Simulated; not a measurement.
The gradient vanishes at this geometry of Ge2H5O (charge -1) (point group C1).

```xyz
8

Ge    -0.4406    -0.5553    -0.1057
Ge     1.3315     1.0656     0.4922
O     -2.0492     0.3430    -0.1359
H     -0.5212    -1.3097    -1.4798
H     -0.7201    -1.7121     0.9226
H      2.2799    -0.0919     1.0568
H      1.9828     1.0436    -0.9677
H     -1.8633     1.2168     0.2175
```
Charge -1, spin multiplicity 1.

Task: A frequency calculation with PBE0/def2-TZVPD, restricted follows. What does it show?

Result: Minimum. Harmonic wavenumbers (cm⁻¹): 65, 126, 234, 288, 333, 528, 594, 605, 682, 746, 873, 883, 973, 1846, 1851, 1962, 1977, 3869.
